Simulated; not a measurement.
Consider the formal hydrolysis of a B–Si bond: `COB[SiH2][SiH3]` + H₂O → `COBO` + disilane.

Computed with an electronic-structure code on PBE0-D4/def2-TZVP structures; ΔE is electronic, products minus reactants. CBS: MP2 limit from def2 TZ/QZ plus the TZ coupled-cluster correction, frozen cores. This one scheme is used for every species. DFT in def2-TZVPP. One conformer a species, not always the lowest.

| level | ΔE (kJ/mol) |
| --- | --- |
| ωB97M-V | -156.0 |
| PBE0 | -147.8 |
| SCS-MP2/def2-TZVPP | -156.6 |
| SCS-MP2/def2-QZVPP | -154.4 |

Task: What does CCSD(T)/CBS give? (Estimate.)

Result: the program gave: -146.0 kJ/mol. The listed levels differ from it by -10.0, -1.8, -10.6, -8.4 kJ/mol.

Largest T1 diagnostic among the species: 0.015.

The D4 term adds +6.3 kJ/mol with B3LYP and +3.9 kJ/mol with PBE0; it sums over pairs of atoms, weighted by their polarisabilities, and B3LYP, whose exchange is more repulsive, gets the larger term. In def2-TZVPP, CCSD(T) changes the Hartree–Fock value by +27.0 kJ/mol (the triples alone add +3.6 kJ/mol) and MP2 changes it by +23.9 kJ/mol. From PBE to PBE0 (25 % exact exchange), in def2-TZVPP and without D4, ΔE moves by −5.3 kJ/mol.

B3LYP here is the variant with VWN-RPA as its local correlation; programs differ in this.

CCSD(T)/CBS has its own doubt, a few kJ/mol and more with outer-core shells, so smaller differences from it don't rank the levels.

Wall-clock times of runs on species here (3 to 14 atoms): CCSD(T)/def2-QZVPP single point, 1.4 s on 2 threads; CCSD(T)/def2-TZVPP single point (4 runs), 0.3 s to 16 min each on 2 to 4 threads. The processor was Arm Neoverse V2 (where recorded). Some hosts were shared with other jobs. The program was a development build.
